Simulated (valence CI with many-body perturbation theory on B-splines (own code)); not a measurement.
**Hyperfine factors and g values of Fr LXVII**

Computed by valence CI with perturbative core correlation (CI+MBPT): three valence electrons over a frozen Dirac-Fock core [Ar], radial functions for each j: 7 s, 7 p, 8 d, 6 f, 4 g, 1 h, with the one-electron correlation potential Σ1, the two-electron term Σ2, the three-electron term Σ3, Breit, model QED; selected CI, second order for the rest, scaled by the run's own slope (own B-spline code, finite nucleus).

The last digits are not significant, and no measured levels were compared; by estimate large intervals hold to a few tenths of a per cent, small ones and those within an open d or f shell to about a per cent. Excitations out of the core, of the other parity, are not computed and may begin above about 289 eV (a cautious bound); beyond it only levels of the ground parity were kept, without lifetimes. Only levels of the ground parity were solved; by the run's estimate the other parity begins above the list, which can be wrong where configurations are misplaced.

A/g_I is the dipole constant over the nuclear g factor μ/I (μ in nuclear magnetons, uniformly magnetised nucleus), B/Q the quadrupole constant per barn. Both hold the static response of the core; the bare values leave it out. Large factors of s and p1/2 electrons are usually good to 5 to 10 %; those of open d and f shells near neutrality can be off by tens of per cent, and small factors of p3/2, d and f electrons come from cancelling terms and can be off by a factor of two or in sign, in half-filled shells by more. B is blank for J = 1/2, where it vanishes, and for nearly pure S terms. Energies count from the lowest level.

Levels are named by their leading jj configuration (3d3/2^4 stands for four electrons in 3d with j = 3/2), which in mixed levels can hold well under half, so a name can repeat and another be missing. Letters in brackets count levels of one name in rising energy.

| Level | E (eV) | g | A/g_I (MHz) | A/g_I bare | B/Q (MHz/b) | B/Q bare |
| --- | --- | --- | --- | --- | --- | --- |
| (3d3/2^3) J=3/2 | 0.00 | 0.744 | 194000 | 193000 | -129000 | -130000 |
| (3d3/2^2 3d5/2) J=5/2 [a] | 148.20 | 1.052 | 109000 | 110000 | -69400 | -70000 |
| (3d3/2^2 3d5/2) J=3/2 | 155.58 | 1.144 | 87700 | 88800 | -18000 | -18100 |
| (3d3/2^2 3d5/2) J=9/2 | 159.31 | 1.016 | 125000 | 125000 | 145000 | 146000 |
| (3d3/2^2 3d5/2) J=7/2 | 160.53 | 1.021 | 121000 | 122000 | 60100 | 60300 |
| (3d3/2^2 3d5/2) J=1/2 | 162.25 | 1.765 | -90400 | -86300 |  |  |
| (3d3/2^2 3d5/2) J=5/2 [b] | 192.77 | 1.196 | 74800 | 76100 | 226000 | 227000 |
| (3d3/2 3d5/2^2) J=7/2 [a] | 306.48 | 1.127 | 85900 | 86800 | -24400 | -24600 |
| (3d3/2 3d5/2^2) J=9/2 | 312.23 | 1.120 | 92600 | 93600 | 35500 | 35400 |
| (3d3/2 3d5/2^2) J=3/2 [a] | 319.29 | 1.084 | 107000 | 108000 | -122000 | -122000 |
| (3d3/2 3d5/2^2) J=1/2 | 322.91 | 1.540 | -44900 | -42100 |  |  |
| (3d3/2 3d5/2^2) J=11/2 | 323.18 | 1.074 | 105000 | 106000 | 258000 | 260000 |
| (3d3/2 3d5/2^2) J=5/2 [a] | 323.77 | 1.317 | 26400 | 28300 | 128000 | 129000 |
| (3d3/2 3d5/2^2) J=7/2 [b] | 335.18 | 1.070 | 109000 | 110000 | 50000 | 50400 |
| (3d3/2 3d5/2^2) J=5/2 [b] | 336.26 | 1.071 | 112000 | 113000 | -40900 | -41100 |
| (3d3/2 3d5/2^2) J=3/2 [b] | 362.18 | 0.846 | 178000 | 178000 | 173000 | 174000 |
| (3d5/2^3) J=9/2 | 471.14 | 1.166 | 73600 | 74700 | 10300 | 10300 |
| (3d5/2^3) J=3/2 | 488.53 | 1.159 | 74500 | 75600 | 4030 | 4030 |
| (3d5/2^3) J=5/2 | 500.77 | 1.166 | 73700 | 74800 | 9820 | 9880 |

Timing: the run behind this took 13 s of wall time on one thread of Intel Xeon at 2.3 GHz. The host was shared with other jobs.
